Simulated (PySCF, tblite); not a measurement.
Isomers of C3H8N2Si. Computed values, GFN2-xTB/tblite, gas phase, harmonic and unscaled. Errors from tens to a few hundred cm⁻¹ against measured bands are possible. Modes of hydrogen on silicon can be 10 to 20 % off. One conformer each.

Electronic energies: PBE0/pcSseg-1 single points on the GFN2-xTB geometries (PySCF, gas phase).

```
              SMILES  electronic energy, lowest = 0 (kJ/mol)
      [SiH3]N1CCC=N1                                    81.9
  [SiH3][C@H]1C=NNC1                                   126.8
     C=C/C=N\N[SiH3]                                   143.3
[H]/N=C\[SiH2]/C=N/C                                   159.1
      CN(C)[SiH2]C#N                                     0.0
```

How do GFN2-xTB zero-point energies change the relative energies?

| SMILES | ZPE (kJ/mol) | of it from modes above 1550 cm⁻¹ | electronic (kJ/mol) | with ZPE, lowest = 0 (kJ/mol) | lowest mode (cm⁻¹) | rings |
| --- | --- | --- | --- | --- | --- | --- |
| CN(C)[SiH2]C#N | 276.8 | 147.6 | 0.0 | 0.0 | 40 | 0 |
| [SiH3]N1CCC=N1 | 275.1 | 140.0 | 81.9 | 80.2 | 41 | 1 |
| [SiH3][C@H]1C=NNC1 | 275.7 | 142.4 | 126.8 | 125.8 | 87 | 1 |
| C=C/C=N\N[SiH3] | 266.3 | 153.5 | 143.3 | 132.9 | 10 | 0 |
| [H]/N=C\[SiH2]/C=N/C | 270.3 | 154.1 | 159.1 | 152.6 | 28 | 0 |

The zero-point energies span 10.5 kJ/mol, from `C=C/C=N\N[SiH3]` to `CN(C)[SiH2]C#N`. The order is unchanged.

And how do the electronic energies of GFN2-xTB itself compare?

`CN(C)[SiH2]C#N` 87.5; `[SiH3]N1CCC=N1` 0.0; `[SiH3][C@H]1C=NNC1` 106.0; `C=C/C=N\N[SiH3]` 125.5; `[H]/N=C\[SiH2]/C=N/C` 247.0 kJ/mol, lowest = 0. Against the energies above, taken from the same isomer `CN(C)[SiH2]C#N`, the largest difference is 169.4 kJ/mol.

What do entropy and thermal enthalpy add at 298.15 K and 1 bar (rigid rotor, harmonic oscillator, one conformer each)?

```
              SMILES  point group  symmetry number  S (J/(mol K))  H − H(0) (kJ/mol)  ZPE + H − H(0) − TS (kJ/mol)
      CN(C)[SiH2]C#N           Cs                1          380.5              25.35                         188.7
  [SiH3][C@H]1C=NNC1           C1                1          342.3              20.71                         194.3
[H]/N=C\[SiH2]/C=N/C           C1                1          393.4              25.79                         178.8
```

Not tabulated: `[SiH3]N1CCC=N1` (point group not settled); `C=C/C=N\N[SiH3]` (lowest mode only 10 cm⁻¹).

Wall time of the runs with 14 atoms in the input, where recorded: PBE0/pcSseg-1 NMR shielding in PySCF (5 runs), 14 to 39 s each. They ran on one thread of Arm Neoverse N1 or Arm Neoverse V1 (where recorded). Some hosts were shared, so the times are rough.
